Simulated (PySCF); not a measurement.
Start geometry of `C(B(C#N)C)#N` from GFN2-xTB (Å):
```
atom  x, y, z in Å
C1    -1.0907   -0.4964    0.1394
B2     0.3224    0.1105   -0.0495
C3     1.5404   -0.7759   -0.0983
N4     2.5150   -1.4555   -0.1296
C5     0.5352    1.6085   -0.1940
N6     0.6836    2.7539   -0.2856
H7    -1.7670   -0.1183   -0.6527
H8    -1.1341   -1.5513    0.1524
H9    -1.5471   -0.0927    1.0843
```

**Question.** What comes out of this run: PySCF, PBE0-D3(BJ)/def2-SVP geometry optimisation, gas phase?

**Answer.** 
```
atom  x, y, z in Å
C1    -1.1146   -0.4615    0.1370
B2     0.3211    0.0941   -0.0532
C3     1.5626   -0.8164   -0.0941
N4     2.4788   -1.5286   -0.1215
C5     0.5648    1.6101   -0.1966
N6     0.7190    2.7555   -0.3022
H7    -1.7785   -0.0658   -0.6507
H8    -1.1772   -1.5557    0.1669
H9    -1.5183   -0.0491    1.0807
```

The energy falls by 0.112 eV over 7 energy and gradient evaluations, the largest force component goes from 0.0682 to 1.9e-04 Eh/bohr, and the atoms move by 0.026 Å rms after alignment. The bond that changes most is C1–H8 (sp3 carbon bound to boron to methyl hydrogen), which lengthens by 0.041 Å. Bonds longer at the end by more than 0.005 Å: 3 of 8; shorter: 2. Rotational constants go from 5220, 2645, 1774 to 5221, 2592, 1750 MHz. The orientation of the end geometry is arbitrary; only internal coordinates are fixed.

The run used 99 basis functions and 53 SCF cycles in all. The run took 25 s wall on one thread of an AMD EPYC 7R43, shared host with 256 logical CPUs at a one-minute load of 102, and the process peaked at 0.40 GiB of memory.

PBE0-D3(BJ)/def2-SVP frequencies: not computed here.
